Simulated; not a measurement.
Trend from Mn2+ to Bh2+: ionisation energy by Delta-SCF between NIST ground configurations, and size. Calculated with a radial shooting solver on a logarithmic mesh with Libxc functionals: Dirac Kohn-Sham, PBE, spin-unpolarised, spherical densities, finite nucleus; open shells fill j = l - 1/2 first; Fermi nuclear charge, rms radius of each element as measured or else 0.836 A^(1/3) + 0.57 fm.

species      configuration  IE (eV)  NIST (eV)       kind   -e(HOMO) (eV)  outermost  <r> outermost (bohr)
Mn2+              [Ar] 3d5   32.427      33.67       exp.  24.234 (3d5/2)      3d5/2                  1.15
Tc2+              [Kr] 4d5   28.485     29.550  semi-emp.  22.298 (4d5/2)      4d5/2                  1.63
Re2+         [Xe] 4f14 5d5   26.426         27     theory  20.774 (5d5/2)      5d5/2                  1.82
Bh2+     [Rn] 5f14 6d4 7s1   26.531       26.7  semi-emp.  22.211 (6d3/2)      7s1/2                  2.60

Reference values: NIST Atomic Spectra Database (exp. = measured, semi-emp. = semi-empirical, theory = theoretical value adopted there). Spin polarisation and multiplet splitting are left out, so open shells lie too high by an amount that depends on their filling.

Beside tabulated values, note that spin-unpolarised runs miss the spin-polarisation part of the exchange energy of open shells.

Timing: 8 timed runs behind this took 0.09 to 0.3 s of wall time each (median 0.17 s), on one thread (processor not recorded).
